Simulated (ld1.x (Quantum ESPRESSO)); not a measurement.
**Building the PAW potential for fermium (Fm) (Wu–Cohen, scalar-relativistic).**

ld1.x (Quantum ESPRESSO) 7.5 input, shortened:

```
&input
   title='Fm', zed=100., rel=1, dft='WC', iswitch=3,
   config='[Rn] 5f12 6d0 7s2 7p0'
 /
 &inputp
   pseudotype=3, lpaw=.true., tm=.true., lloc=-1, rcloc=2.10,
   nlcc=.true., new_core_ps=.true., rcore=0.95,
   which_augfun='BESSEL', rmatch_augfun=1.05
 /
8
6S  1  0   2.00   0.00  1.80  2.10  0.0
7S  2  0   2.00   0.00  1.80  2.10  0.0
6P  2  1   6.00   0.00  2.10  2.65  0.0
7P  3  1   0.00   0.00  2.10  2.65  0.0
6D  3  2   0.00   0.00  2.40  2.70  0.0
6D  3  2   0.00   4.30  2.40  2.70  0.0
5F  4  3  12.00   0.00  1.10  1.40  0.0
5F  4  3   0.00   0.60  1.10  1.40  0.0
 &test
   configts(1)='5f12 6s2 6p6 6d0 7s2 7p0'
 /
```

All-electron outer shells of the reference configuration (Wu–Cohen, scalar-relativistic, ld1.x):

| shell | level (eV) | outermost node (bohr) | outermost maximum (bohr) |
| --- | --- | --- | --- |
| 5p | -282.11 | 0.36 | 0.61 |
| 5d | -136.47 | 0.37 | 0.68 |
| 6s | -60.11 | 0.66 | 1.14 |
| 6p | -24.94 | 0.76 | 1.39 |
| 5f | -4.97 | 0.37 | 0.82 |
| 7s | -4.07 | 1.50 | 3.18 |
| 7p | -0.77 | 2.00 | 4.93 |
| 6d | -0.50 | 0.91 | 2.42 |

Results:

- Configuration tests: test run stopped at test 3 of 7 (negative rho)
- Lowest eigenvalue of the overlap operator: -0.20 (p channel); it is negative, so in a basis up to 400 Ry S is not positive definite and the file is unfit for use

The ghost test of this file was not conclusive. Its overlap operator is not positive definite in a basis up to 400 Ry (lowest eigenvalue p -0.20), so the file is unfit for use: the generalised eigenproblem breaks down once the basis is large enough, and its test numbers describe a broken file.

Generation and tests took about 2.3 s on one core of a shared server CPU.
